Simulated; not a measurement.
Reactions of ClGaH2OS, SMILES `[OH][Ga]([SH])[Cl]`.

Gas-phase electronic energies from the program, PBE0-D4/def2-TZVP geometries. CCSD(T)/CBS is the MP2 limit (def2-TZVPP, def2-QZVPP) plus CCSD(T) − MP2 in def2-TZVPP, frozen cores. This one scheme is used for every species. Double bonds are as drawn, so ΔE can hold a change between cis and trans. DFT in def2-TZVPP. Elements past krypton have def2 core potentials. For Br, Ga, Zr outer-core shells are correlated without core-valence functions, which leaves a few kJ/mol of doubt a bond. Scalar relativity is left out up to krypton. One conformer a species, not always the lowest.

```tsv
reaction	CCSD(T)/CBS(def2) (kcal/mol)
`[OH][Ga]([SH])[Cl]` + `C[N](C)[Zr]([NH2])([F])[O][SiH3]` → `[OH][Ga]([SH])[O][SiH3]` + `C[N](C)[Zr]([NH2])([F])[Cl]`	6.6
`[OH][Ga]([SH])[Cl]` + `CN(C)[Si]O` → `C[N](C)[Ga]([OH])[Cl]` + `O[Si]S`	14.1
`[OH][Ga]([SH])[Cl]` + `[OH][Al]([F])[F]` → `[OH][Ga]([F])[Cl]` + `[OH][Al]([F])[SH]`	21.0
`[OH][Ga]([SH])[Cl]` + `C[SiH](N)Br` → `[OH][Ga]([SH])[Br]` + `C[SiH](N)Cl`	-2.0
`[OH][Ga]([SH])[Cl]` + `C/C(F)=C(/C)Cl` → `[F][Ga]([SH])[Cl]` + `C/C(O)=C(\C)Cl`	?
`[OH][Ga]([SH])[Cl]` + `Oc1ccccc1` → `[OH][Ga]([OH])[Cl]` + `Sc1ccccc1`	3.9
`[OH][Ga]([SH])[Cl]` + `N[SiH]([SiH3])Br` → `[OH][Ga]([Cl])[Br]` + `N[SiH]([SiH3])S`	3.8
`[OH][Ga]([SH])[Cl]` + `CCC` → `C[CH](C)[Ga]([OH])[SH]` + HCl	?
```

Task: Fill in the missing values. (Best estimate.)

Result: Computed: `[OH][Ga]([SH])[Cl]` + `C/C(F)=C(/C)Cl` → `[F][Ga]([SH])[Cl]` + `C/C(O)=C(\C)Cl`: -10.1 kcal/mol; `[OH][Ga]([SH])[Cl]` + `CCC` → `C[CH](C)[Ga]([OH])[SH]` + HCl: +30.7 kcal/mol.

Largest T1 diagnostic: 0.016, for `C[N](C)[Zr]([NH2])([F])[Cl]`.

Wall-clock times of runs on species here (2 to 19 atoms): PBE0-D4/def2-TZVPP single point (25 runs), 0.2 to 9.5 s each on 2 to 4 threads, plus one NVIDIA H100 GPU for 7 of the runs; PBE0-D4/def2-TZVP vibrational analysis (18 runs), 1.5 s to 3 min each on 2 to 4 threads, plus one NVIDIA H100 GPU for 3 of the runs. They ran on various AMD EPYC, Arm Neoverse and Intel Xeon processors (where recorded). Some hosts and some GPUs were shared with other jobs. The program was a development build.
